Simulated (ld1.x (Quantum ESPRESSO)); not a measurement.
## How hard is this aluminium TM potential?

ld1.x (Quantum ESPRESSO) 7.5 input, shortened:

```
&input
   title='Al', zed=13., rel=0, dft='PBE', iswitch=3,
   config='[Ne] 3s1.75 3p1.25 3d-2'
 /
 &inputp
   pseudotype=2, tm=.true., lloc=0,
   nlcc=.true., new_core_ps=.true., rcore=0.95
 /
3
3P  2  1   1.25   0.00  2.60  2.60  0.0
3D  3  2  -2.00   0.05  2.55  2.55  0.0
3S  1  0   1.75   0.00  1.70  1.70  0.0
 &test
   configts(1)='3s1.75 3p1.25'
 /
```

The pseudo-atom Hamiltonian at the reference potential is diagonalised in spherical Bessel functions j_l(qr) that vanish at 20 bohr, with q² up to the cutoff. All-electron valence levels (Ry): 3p -0.2121, 3s -0.5841.

Task: How do the lowest levels (Ry) of each channel move with the cutoff, and are there ghosts?

Result:

```
cutoff (Ry)     p #1    p #2    d #1    d #2     s #1    f #1    f #2  Σ f·Δε (mRy)
          8  -0.2119  0.0226  0.0437  0.1227  -0.5767  0.1019  0.2230          13.3
         10  -0.2119  0.0226  0.0437  0.1224  -0.5808  0.1019  0.2230           5.9
         15  -0.2121  0.0226  0.0436  0.1221  -0.5819  0.1019  0.2230           3.9
         18  -0.2121  0.0226  0.0436  0.1221  -0.5823  0.1019  0.2230           3.2
         21  -0.2121  0.0226  0.0436  0.1220  -0.5828  0.1019  0.2230           2.2
         25  -0.2121  0.0226  0.0436  0.1220  -0.5834  0.1019  0.2230           1.3
         35  -0.2121  0.0226  0.0436  0.1220  -0.5840  0.1019  0.2230           0.2
         40  -0.2121  0.0226  0.0436  0.1220  -0.5840  0.1019  0.2230           0.2
        400  -0.2121  0.0226  0.0436  0.1220  -0.5841  0.1019  0.2230           0.0
```

Result: no extra level below or beside the all-electron valence levels (p, d, s, f tested); 10 mRy is reached at 10 Ry and 1 mRy at 30 Ry.

The calculation behind this took 1.8 s on one thread (processor not recorded).
